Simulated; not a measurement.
One start relaxed at several levels (unnamed code in def2-TZVP; correlated levels with the program's default frozen cores; PBE unrestricted, r2SCAN unrestricted, B3LYP (VWN5) unrestricted, PBE0 unrestricted, CCSD(T) unrestricted): iminoborane, multiplicity 1.

```xyz
4

B      0.5732    -0.0035     0.0390
N     -0.6482    -0.0282    -0.0328
H      1.6818     0.0578     0.0427
H     -1.6068    -0.0261    -0.0489
```
Charge 0, spin multiplicity 1.

CCSD(T) started from a stationary point reached with PBE0/def2-TZVP. Bonds are judged by distance (1.2 times the sum of covalent radii, 1.32 for bridging hydrogen, 1.5 where pieces are held stiffly; atoms across a flat four-ring of two O, N, S or halogen bridges, and doubly bridged s-block atoms, are not joined).

| level | first stationary point | lowering from it (kcal/mol) | final structure | point group | B–N bonds (Å) | B–H bonds (Å) | N–H bonds (Å) | lowest mode (cm⁻¹) | rough cost (core-s, shared machine) |
|---|---|---|---|---|---|---|---|---|---|
| PBE | minimum | 0.0 | same bonds | C∞v | 1.243 | 1.177 | 0.999 | 418 | 9 |
| r2SCAN | minimum | 0.0 | same bonds | C∞v | 1.235 | 1.170 | 0.992 | 444 | 10 |
| B3LYP (VWN5) | minimum | 0.0 | same bonds | C∞v | 1.233 | 1.167 | 0.992 | 465 | 10 |
| PBE0 | minimum | 0.0 | same bonds | C∞v | 1.233 | 1.172 | 0.991 | 474 | 9 |
| CCSD(T) | minimum | 0.0 | same bonds | C∞v | (withheld) | (withheld) | (withheld) | (withheld) | 200 (from a pre-relaxed start) |

**Question.** Estimate the withheld CCSD(T) entries.

**Answer.** 
- CCSD(T), B–N bonds (Å): 1.242
- CCSD(T), B–H bonds (Å): 1.173
- CCSD(T), N–H bonds (Å): 0.994
- CCSD(T), lowest mode (cm⁻¹): 434

No other multiplicity that converged ends lower.
PBE, r2SCAN, B3LYP (VWN5), PBE0: At the end point <S²> = 0.00.
CCSD(T): At the end point <S²> of the reference = 0.00.
